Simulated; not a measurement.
Reactions of `[SiH3][SiH2][SiH2][SiH3]`.

Calculated with an electronic-structure code (gas phase, PBE0-D4/def2-TZVP geometries, no zero-point term in ΔE). CCSD(T)/CBS adds triple-zeta CCSD(T) − MP2 to the extrapolated MP2 energy (def2 sets, frozen cores). This one scheme is used for every species. def2 core potentials past Kr. For Ge, Te outer-core shells are correlated without core-valence functions, which leaves a few kJ/mol of doubt a bond. Scalar relativity is left out up to krypton. One conformer a species, not always the lowest.

Problem. Order these by ΔE at CCSD(T)/CBS, lowest first. (Estimate.)
A. `[SiH3][SiH2][SiH2][SiH3]` + `O[Si]O` → `O[Si]O[SiH3]` + `[SiH3][SiH2][SiH3]`
B. `[SiH3][SiH2][SiH2][SiH3]` + `[OH][GeH2][SiH2][SiH3]` → `[SiH3][SiH2][SiH2][GeH2][SiH2][SiH3]` + `O[SiH3]`
C. `[SiH3][SiH2][SiH2][SiH3]` + `CCO` → `CC(O)[SiH3]` + `[SiH3][SiH2][SiH3]`
D. `[SiH3][SiH2][SiH2][SiH3]` + `[SiH3][TeH]` → `[SiH3][SiH2][SiH3]` + `[SiH3][SiH2][TeH]`
E. `[SiH3][SiH2][SiH2][SiH3]` + `CCSS` → `CCSS[SiH3]` + `[SiH3][SiH2][SiH3]`
F. `[SiH3][SiH2][SiH2][SiH3]` + `OC(F)(F)F` → `FC(F)(F)O[SiH3]` + `[SiH3][SiH2][SiH3]`
G. `[SiH3][SiH2][SiH2][SiH3]` + `NB(O)F` → `OB(F)[SiH2][SiH3]` + `N[SiH2][SiH3]`
H. `[SiH3][SiH2][SiH2][SiH3]` + `BNC=C` → `BN(C=C)[SiH2][SiH3]` + `[SiH3][SiH3]`

Solution. B (-1.01 eV), A (-0.90 eV), F (-0.78 eV), E (-0.52 eV), H (-0.14 eV), D (+0.02 eV), C (+0.31 eV), G (+0.93 eV).

Largest T1 diagnostic: 0.015, for `O[Si]O`.

Wall times of runs on species here: PBE0-D4/def2-TZVP vibrational analysis (18 runs), 16 s to 9.5 min each. They ran on 2 to 4 threads of various AMD EPYC, Arm Neoverse and Intel Xeon processors (where recorded), plus one NVIDIA H100 GPU for one of the runs. Some shared hosts and GPUs; development build.
